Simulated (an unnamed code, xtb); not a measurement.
One start, two levels: Cl2Ge2H2, drawn as [Cl][GeH]([Cl])[GeH].

```xyz
6

Cl    -2.0281    -0.7417     0.6918
Ge     0.5005     0.6682    -1.6500
Cl     1.1938    -2.1978     0.6262
Ge     0.0893    -0.3410     0.4813
H     -0.3027     1.9896    -1.7552
H      0.5471     0.6226     1.6058
```
Charge 0, spin multiplicity 1.

With GFN2-xTB in xtb 6.7.1 the first stationary point (minimum) lies 30.4 kcal/mol below the start; it rearranges (formed Cl1–Ge2); point group C1.

### Question
What does PBE0/def2-TZVP, restricted (unnamed code) give from the same start?

### Answer
The same connectivity: the first stationary point (minimum) lies 16.5 kcal/mol below the start; it rearranges (formed Cl1–Ge2); point group C1.
Distances (Å): Cl1–Ge2 2.525, Cl1–Ge4 2.324, Ge2–Ge4 2.460, Ge2–H5 1.597, Cl3–Ge4 2.156, Ge4–H6 1.544; angles (°): Ge2–Cl1–Ge4 60.8, Cl1–Ge2–Ge4 55.6, Cl1–Ge2–H5 87.7, Ge4–Ge2–H5 84.9, Cl1–Ge4–Ge2 63.6, Cl1–Ge4–Cl3 105.4, Cl1–Ge4–H6 101.0, Ge2–Ge4–Cl3 121.4, Ge2–Ge4–H6 134.6, Cl3–Ge4–H6 103.6. PBE0: Another start of this set ends 6.81 kcal/mol lower at this level (bonds 3 Cl–Ge, 1 Ge–Ge, 2 Ge–H; C1). Bonds are judged by distance (1.2 times the sum of covalent radii, 1.32 for bridging hydrogen, 1.5 where pieces are held stiffly; atoms across a flat four-ring of two O, N, S or halogen bridges, and doubly bridged s-block atoms, are not joined).
